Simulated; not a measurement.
## Competing steps

Reactants: SiNH₄Cl ([NH2][SiH2][Cl]) + CH₄ (brackets give SMILES or just the links). Saddle points were found for several chosen steps; others may exist. Gas-phase electronic energies, without zero-point energy, by CCSD(T) at an estimated basis limit (MP2 extrapolated from triple and quadruple zeta, plus CCSD(T) − MP2 in triple zeta); the program, def2-TZVPP and QZVPP, frozen cores, on PBE0-D4/def2-TZVP structures. Extrapolation: Hartree–Fock as exp(−7.88 √X), correlation as X^−2.97. No counterpoise correction.

(1) Rank the steps by the energy of their saddle points, lowest first, and give each saddle's height above the lowest. (To be estimated.)
A. four-centre ligand exchange, to CH₅ClSi ([CH3][SiH2][Cl]) + NH₃ (breaks or loosens C–H, N–Si; forms C–Si, H–N)
B. four-centre ligand exchange, to CH₇NSi ([CH3][SiH2][NH2]) + HCl (breaks or loosens Cl–Si, C–H; forms Cl–H, C–Si)

(2) Does the lowest of these saddles lead to the lowest end structure (the products still in contact)? (Judge from chemistry; the calculation decides.)

T1 diagnostic: at most 0.011.

For scale, one of the runs: CCSD(T)/def2-TZVPP, 258 basis functions, launched by `dft run in.yaml --threads 4 --pin off --events-out ev --progress --plain --max-ram 9574MiB`. Time: 120 s of wall clock on 4 CPU threads of an Arm Neoverse V2; the host was shared. Peak host memory: 5.7 GiB.

Results:

(1) By the calculation: B (0.0 kJ/mol), A (34.5 kJ/mol). Heights count from the lowest.

The lowest of these saddles lies at 247.5 kJ/mol relative to the separated reactants.

(2) Computed: No: the step over a higher saddle ends lower. Relative to the separated reactants, the ends lie at 105.7 (CH₇NSi ([CH3][SiH2][NH2]) + HCl); 46.0 (CH₅ClSi ([CH3][SiH2][Cl]) + NH₃) kJ/mol.
